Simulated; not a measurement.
Computed with an electronic-structure code on PBE0-D4/def2-TZVP structures; ΔE is electronic, products minus reactants. CCSD(T)/CBS adds triple-zeta CCSD(T) − MP2 to the extrapolated MP2 energy (def2 sets, frozen cores). Functionals use def2-TZVPP. def2 core potentials past Kr. For Sn outer-core shells are correlated without core-valence functions, which leaves a few kJ/mol of doubt a bond. Each species was taken in one conformer, which may not be the lowest.

`[CH3][AlH][SnH2][SiH3]` + `[AlH2][O][SiH2]S` → `[CH3][AlH][SiH2]S` + `[AlH2][O][SnH2][SiH3]`  (redistribution)

```json
{"level": "B2PLYP", "ΔE (kcal/mol)": "33.3"}
{"level": "PBE0", "ΔE (kcal/mol)": "32.3"}
{"level": "HF/def2-TZVPP", "ΔE (kcal/mol)": "36.0"}
{"level": "MP2/def2-TZVPP", "ΔE (kcal/mol)": "35.1"}
{"level": "SCS-MP2/def2-TZVPP", "ΔE (kcal/mol)": "33.9"}
{"level": "HF/CBS(def2)", "ΔE (kcal/mol)": "35.8"}
{"level": "MP2/CBS(def2)", "ΔE (kcal/mol)": "35.0"}
{"level": "CCSD/CBS(def2)", "ΔE (kcal/mol)": "33.8"}
```

(1) What does CCSD(T)/CBS give? (Estimate.)

Largest T1 diagnostic among the species: 0.014.

Results:

(1) The calculation gave: +32.9 kcal/mol. The listed levels differ from it by 0.4, -0.6, 3.1, 2.2, 1.0, 2.9, 2.1, 0.9 kcal/mol.

From PBE to PBE0 (25 % exact exchange), in def2-TZVPP and without D4, ΔE moves by +2.4 kcal/mol. In def2-TZVPP, CCSD(T) changes the Hartree–Fock value by −3.0 kcal/mol (the triples alone add −0.8 kcal/mol) and MP2 changes it by −0.9 kcal/mol.

CCSD(T)/CBS has its own doubt, a few kJ/mol and more with outer-core shells, so smaller differences from it don't rank the levels.

Wall-clock times of runs on species here (9 to 13 atoms): PBE0-D4/def2-TZVPP single point (4 runs), 3.2 to 6.5 s each; PBE0-D4/def2-TZVP relaxation (4 runs), 47 to 85 s each; PBE0-D4/def2-TZVP vibrational analysis (2 runs), 2.3 to 3 min each; CCSD(T)/def2-TZVPP single point (4 runs), 77 s to 5.9 min each. They ran on 2 to 4 threads of various Arm Neoverse processors (where recorded). Some hosts were shared, so the times are rough. The program was a development build.
